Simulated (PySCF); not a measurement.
Al(H)(NCO)(OMe) (C₂H₄AlNO₂), SMILES C[O][AlH][N]=C=O.

Geometry optimised at PBE-D3(BJ)/def2-SVP. The structure was generated by enumeration; whether it is a known compound was not checked. Other conformers were not sampled.

Two levels are set side by side: TDA-PBE/def2-SVPD (PySCF) and TDA-PBE0/def2-SVPD (PySCF). Vertical, same geometry. The lowest singlet is HOMO−1→LUMO 100 % with PBE and HOMO−1→LUMO 92 % with the other functional; states are paired by order. Differences are taken from unrounded values.

```
quantity                               TDA-PBE0  TDA-PBE  TDA-PBE minus TDA-PBE0
-------------------------------------  --------  -------  ----------------------
lowest singlet excitation (eV)             6.04     5.20                   -0.84
lowest triplet excitation (TDA) (eV)       5.67     4.85                   -0.82
first bright state (f over 0.05) (eV)      6.37     5.50                   -0.87
its oscillator strength                    0.09     0.08                   -0.01
```

Functionals without exact exchange tend to place singlet excitations lower, as here. Differences between two approximate levels are no errors against the true value.

Rough cost on one machine, each run with all the roots and properties that it gave: TDA-PBE0 against TDA-PBE about 2 times.
